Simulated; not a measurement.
Reactions of CH₈O₂Si₂, SMILES `O[SiH2]OC[SiH3]`.

Program: an electronic-structure code. Geometries: PBE0-D4/def2-TZVP. ΔE: electronic, gas phase. CCSD(T)/CBS is the MP2 limit (def2-TZVPP, def2-QZVPP) plus CCSD(T) − MP2 in def2-TZVPP, frozen cores. This one scheme is used for every species. Double bonds are as drawn, so ΔE can hold a change between cis and trans. DFT in def2-TZVPP. For Br, Se outer-core shells are correlated without core-valence functions, which leaves a few kJ/mol of doubt a bond. Scalar relativity is left out up to krypton. Each species was taken in one conformer, which may not be the lowest.

| reaction | PBE0-D4 (kcal/mol) |
| --- | --- |
| `O[SiH2]OC[SiH3]` → `O[SiH2]C[SiH2]O` | -29.5 |
| `O[SiH2]OC[SiH3]` + `C=O` → `O=CC[SiH3]` + `O[SiH2]O` | -26.7 |
| `O[SiH2]OC[SiH3]` → `OC(O)[SiH2][SiH3]` | 52.5 |
| `O[SiH2]OC[SiH3]` → `OC[SiH2][SiH2]O` | 24.0 |
| `O[SiH2]OC[SiH3]` + `BB(C)F` → `CB(F)[SiH2]O` + `BOC[SiH3]` | -10.1 |
| `O[SiH2]OC[SiH3]` + `C=[C](O)[AlH2]` → `C=C(O)[SiH2]O` + `[AlH2][O]C[SiH3]` | -7.8 |
| `O[SiH2]OC[SiH3]` + `F/C=C(\F)Br` → `F/C(Br)=C\[SiH3]` + `O[SiH2]OCF` | -20.1 |
| `O[SiH2]OC[SiH3]` + `NC(S)[SiH2]Cl` → `NC([SiH3])[SiH2]Cl` + `O[SiH2]OCS` | -7.4 |
| `O[SiH2]OC[SiH3]` + `C=C[Se]CO` → `C=C[Se][SiH2]O` + `OCOC[SiH3]` | 7.5 |
| `O[SiH2]OC[SiH3]` + `C=C[SiH3]` → `C=C([SiH3])C[SiH3]` + `O[SiH2]O` | -20.3 |

(1) Give the CCSD(T)/CBS values in the same order. (Estimate.)

Largest T1 diagnostic: 0.015, for `C=O`.

Answers

(1) The program gave: -30.0, -26.6, 58.9, 28.0, -8.2, -7.6, -21.2, -6.7, 9.8, -20.4 kcal/mol.

Wall-clock times of runs on species here (4 to 15 atoms): PBE0-D4/def2-TZVPP single point (24 runs), 0.35 to 12 s each on 2 to 4 threads, plus one NVIDIA H100 GPU for one of the runs; CCSD(T)/def2-TZVPP single point (24 runs), 1 s to 15 min each on 2 to 4 threads, plus one NVIDIA H100 GPU for one of the runs. They ran on various AMD EPYC, Arm Neoverse and Intel Xeon processors (where recorded). Some hosts and some GPUs were shared with other jobs. The program was a development build.
